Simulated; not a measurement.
Reactions of CH6BFOSi, SMILES `B[SiH](F)OC`.

Calculated with an electronic-structure code (gas phase, PBE0-D4/def2-TZVP geometries, no zero-point term in ΔE). CCSD(T)/CBS is the MP2 limit (def2-TZVPP, def2-QZVPP) plus CCSD(T) − MP2 in def2-TZVPP, frozen cores. This one scheme is used for every species. For Se outer-core shells are correlated without core-valence functions, which leaves a few kJ/mol of doubt a bond. Scalar relativity is left out up to krypton. Each species was taken in one conformer, which may not be the lowest. Close contacts that the SMILES don't draw, and that count in the energies: Se···B 2.25 Å in `B[SiH](F)[SeH]`.

(1) Order these by ΔE at CCSD(T)/CBS, lowest first. (Best estimate.)
A. `B[SiH](F)OC` → `FBOC[SiH3]`
B. `B[SiH](F)OC` + H₂Se → `B[SiH](F)[SeH]` + CH₃OH
C. `B[SiH](F)OC` + H₂O → `B[SiH](O)OC` + H–F
D. `B[SiH](F)OC` + `BSC=C` → `C=C[SiH](F)OC` + `BSB`
E. `B[SiH](F)OC` → `BF` + `CO[SiH]`
F. `B[SiH](F)OC` + ethane → `B[SiH](F)CC` + CH₃OH

Largest T1 diagnostic: 0.015, for `CO[SiH]`.

Results:

(1) D (-1.43 eV), A (-0.70 eV), B (+0.25 eV), C (+0.45 eV), F (+1.18 eV), E (+1.67 eV).

Wall times of runs on species here: PBE0-D4/def2-TZVP vibrational analysis (10 runs), 0.8 s to 2 min each. They ran on 2 to 4 threads of various AMD EPYC and Arm Neoverse processors (where recorded). Some shared hosts; development build.
